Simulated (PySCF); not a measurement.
**Orbital energies and ionisation energy**

Species: C4H9FOSi.
Z-matrix (Å and degrees, PBE0-D3(BJ)/def2-SVP geometry), rows numbered from 1:
```
F 
C   1  1.3722
C   2  1.5139  1  109.77
C   3  1.5313  2  113.76  1    59.58
C   4  1.5358  3  107.78  2   160.91
Si  5  1.8876  4  100.57  3   -35.41
O   3  1.4168  2  107.42  1  -179.92
H   2  1.1021  1  109.37  3  -120.98
H   2  1.1040  1  109.32  3   120.13
H   3  1.1091  2  108.20  1   -61.80
H   4  1.1045  3  108.35  2    42.30
H   4  1.1004  3  110.75  2   -74.76
H   5  1.1031  4  111.01  3    80.25
H   5  1.0993  4  112.75  3  -159.17
H   6  1.4927  5  115.38  4   -96.14
H   6  1.4925  5  114.90  4   136.09
```

Level: wB97X-D/def2-SVPD (PySCF). Frontier orbitals with their largest atomic shares (Löwdin; up to four atoms above 4 %):

```
orbital  ε (eV)                             main atoms
 HOMO−3  -11.36   Si6 16 %, H16 11 %, H15 10 %, C5 9 %
 HOMO−2  -10.94     O7 28 %, C3 17 %, C4 15 %, C2 13 %
 HOMO−1  -10.62     C5 36 %, Si6 22 %, C4 10 %, O7 8 %
   HOMO   -9.97                                      ?
   LUMO    1.97  Si6 38 %, O7 13 %, H16 13 %, H15 12 %
 LUMO+1    2.14     Si6 34 %, C5 11 %, C4 8 %, H14 7 %
 LUMO+2    2.77   Si6 38 %, H15 13 %, H16 10 %, O7 8 %
```

What vertical ionisation energy does ΔSCF give, and how far is −ε(HOMO) from it?

ΔSCF: 10.20 eV (984 kJ/mol; threshold wavelength 122 nm); ⟨S²⟩ of the doublet left behind is 0.756, against 0.75 for a pure doublet. −ε(HOMO) is 9.97 eV, 0.23 eV below it. For the exact functional −ε(HOMO) would equal the first vertical ionisation energy; wB97X-D (range-separated hybrid) comes within 0.23 eV of that here. Holes in the HOMO−1 and HOMO−2 were tried too where these lie within 1.2 eV of the HOMO; the lowest converged state counts.

On which atoms does the HOMO lie?

O7 (silyl ether oxygen) 46 %, C3 (sp3 carbon bound to oxygen) 12 %, Si6 (oxygen-bound silicon) 10 %, H10 (methine hydrogen) 8 %. The HOMO−1 lies 0.65 eV lower.

How many of the 10 lowest singlet excitations (vertical TDDFT, same level) lie below the ionisation energy?

All 10; they run from 7.23 to 9.08 eV.

What total energies stand behind the ΔSCF value?

E(N) = -622.00831 Eh and E(N − 1) = -621.63334 Eh at the same geometry, 0.37497 Eh apart.

With α = 75.0 au, estimate the like-pair dispersion coefficient by London's formula C6 = (3/4)α²I.

I = 0.3750 Eh, so C6 ≈ 1580 au, a rough estimate.

The structure is a single PBE0-D3(BJ)/def2-SVP conformer in the gas phase; no vibrational or solvent corrections.

Note: wB97X-D ran without an empirical dispersion term, which enters the total energy and its gradient alone.

Timing: the TDDFT wB97X-D/def2-SVPD run behind this (16 atoms in its input) needed 12 min of wall time on one thread of Intel Xeon at 2.5 GHz, with a peak memory of 1 GiB. The host was shared with other jobs, which can slow a run.
